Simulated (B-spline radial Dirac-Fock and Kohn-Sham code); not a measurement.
# X-ray emission lines of Es⁴⁶⁺

System: the Es⁴⁶⁺ ion, configuration [Kr] 4d10 4f7.

These are calculated numbers from a radial finite-basis atomic code; the model is multi-electron Dirac-Fock with separately optimised hole states, Breit and Lamb-shift corrections added in first order. A line energy is the difference of two single-hole energies; the list is a selection of electric-dipole transitions between resolved j subshells. No correlation.

| line | energy (eV) | wavelength (Å) |
| --- | --- | --- |
| Kβ2' (K-N3) | 137305.0 | 0.090298 |
| Kβ2'' (K-N2) | 136913.1 | 0.090557 |
| Kβ1 (K-M3) | 133192.9 | 0.093086 |
| Kβ3 (K-M2) | 131880.6 | 0.094012 |
| Kα1 (K-L3) | 118027.0 | 0.10505 |
| Kα2 (K-L2) | 112542.1 | 0.11017 |
| Lγ3 (L1-N3) | 25687.7 | 0.48266 |
| Lγ2 (L1-N2) | 25295.7 | 0.49014 |
| Lγ1 (L2-N4) | 25064.4 | 0.49466 |
| Lγ5 (L2-N1) | 24177.9 | 0.51280 |
| Lβ3 (L1-M3) | 21575.6 | 0.57465 |
| Lβ1 (L2-M4) | 21288.0 | 0.58241 |
